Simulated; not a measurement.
Results of a calculation; reference values are marked as such.
All-electron atom: the zirconium ion Zr2+ in [Kr] 4d2 (the NIST ground configuration).

Code: a radial shooting solver on a logarithmic mesh with Libxc functionals. Model: Dirac Kohn-Sham, AM05, spin-unpolarised, spherical densities, point nucleus; open shells fill j = l - 1/2 first.

Energy parts (hartree):
total: -3594.47869
kinetic: 3713.76155
electron-nucleus: -8658.57845
Hartree: 1460.30295
exchange-correlation: -109.96474

Orbitals (lengths in bohr, moments of r in powers of bohr; <r^-3> diverges for s and p1/2; r(max) is where P^2 peaks):
| orbital | occ. | eigenvalue (hartree) | <1/r> | r(max) | <r^-3> | <r^4> |
|---|---|---|---|---|---|---|
| 1s1/2 | 2 | -654.4200 | 41.22 | 0.02416 | - | 8.900e-06 |
| 2s1/2 | 2 | -91.13573 | 9.331 | 0.1372 | - | 0.001678 |
| 2p1/2 | 2 | -83.50646 | 9.309 | 0.1070 | - | 0.001124 |
| 2p3/2 | 4 | -80.35782 | 8.907 | 0.1107 | 2032 | 0.001245 |
| 3s1/2 | 2 | -15.36248 | 3.157 | 0.4088 | - | 0.09107 |
| 3p1/2 | 2 | -12.52285 | 3.054 | 0.3965 | - | 0.09652 |
| 3p3/2 | 4 | -12.02084 | 2.957 | 0.4057 | 327.7 | 0.1054 |
| 3d3/2 | 4 | -7.00402 | 2.755 | 0.3453 | 46.48 | 0.1198 |
| 3d5/2 | 6 | -6.91220 | 2.730 | 0.3480 | 44.51 | 0.1234 |
| 4s1/2 | 2 | -2.52830 | 1.121 | 1.078 | - | 4.231 |
| 4p1/2 | 2 | -1.76449 | 0.9996 | 1.162 | - | 6.809 |
| 4p3/2 | 4 | -1.69856 | 0.9731 | 1.188 | 43.14 | 7.445 |
| 4d3/2 | 2 | -0.63586 | 0.6628 | 1.557 | 3.018 | 41.39 |
| 4d5/2 | 0 | -0.63008 | 0.6573 | 1.569 | 2.879 | 42.63 |
| 5s1/2 | 0 | -0.58214 | 0.4070 | 2.850 | - | 190.5 |
| 5p1/2 | 0 | -0.42611 | 0.3399 | 3.375 | - | 388.0 |
| 5p3/2 | 0 | -0.41781 | 0.3336 | 3.441 | 5.472 | 415.0 |

The highest occupied level is 4d3/2 at -17.303 eV. For comparison, the ionisation energy in NIST's Atomic Spectra Database is 23.170 eV (semi-empirical). In exact Kohn-Sham theory the highest level is minus the ionisation energy, but local and semilocal functionals leave it too shallow, through self-interaction and a potential that decays too fast; potentials with the right tail come closer.

Beside tabulated values, note that spin-unpolarised runs miss the spin-polarisation part of the exchange energy of open shells.

Run time: the calculation behind this needed 0.19 s of wall time on one thread (processor not recorded).
